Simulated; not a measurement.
Results of a calculation; reference values are marked as such.
Problem. The mean radii <r> (bohr) of the occupied orbitals of an atom or ion are listed with their occupations. Code: a radial shooting solver on a logarithmic mesh with Libxc functionals. Model: scalar-relativistic Kohn-Sham, LB94 model potential, spin-polarised, spherical densities, finite nucleus; Fermi nuclear charge, rms radius of each element as measured or else 0.836 A^(1/3) + 0.57 fm.

| orbital | occ. | <r> |
|---|---|---|
| 1s up | 1 | 0.01198 |
| 1s down | 1 | 0.01198 |
| 2s up | 1 | 0.05024 |
| 2s down | 1 | 0.05024 |
| 2p up | 3 | 0.04803 |
| 2p down | 3 | 0.04803 |
| 3s up | 1 | 0.1300 |
| 3s down | 1 | 0.1299 |
| 3p up | 3 | 0.1361 |
| 3p down | 3 | 0.1361 |
| 3d up | 5 | 0.1244 |
| 3d down | 5 | 0.1244 |
| 4s up | 1 | 0.2793 |
| 4s down | 1 | 0.2794 |
| 4p up | 3 | 0.3044 |
| 4p down | 3 | 0.3046 |
| 4d up | 5 | 0.3142 |
| 4d down | 5 | 0.3144 |
| 4f up | 7 | 0.3033 |
| 4f down | 7 | 0.3035 |
| 5s up | 1 | 0.5623 |
| 5s down | 1 | 0.5615 |
| 5p up | 3 | 0.6360 |
| 5p down | 3 | 0.6349 |
| 5d up | 5 | 0.7229 |
| 5d down | 5 | 0.7212 |
| 6s up | 1 | 1.116 |
| 6s down | 1 | 1.113 |
| 5f up | 6 | 0.8852 |
| 6p up | 2 | 1.282 |

Name the element and its charge. Open shells, if any, are filled with parallel spins first.

Solution. Z = 100, fermium, charge +12: Fm12+ in [Hg] 5f6 6p2. The 1s radius gives Z: for a bare nucleus <r> = (2 gamma + 1)/(2Z) with gamma = sqrt(1 - (Z/c)^2), 0.01184 bohr for Z = 100, and screening makes it slightly larger (0.01198 here). The occupations add up to 88, and the charge is Z minus that.

Time and hardware: the calculation behind this needed 0.35 s on one thread (processor not recorded).
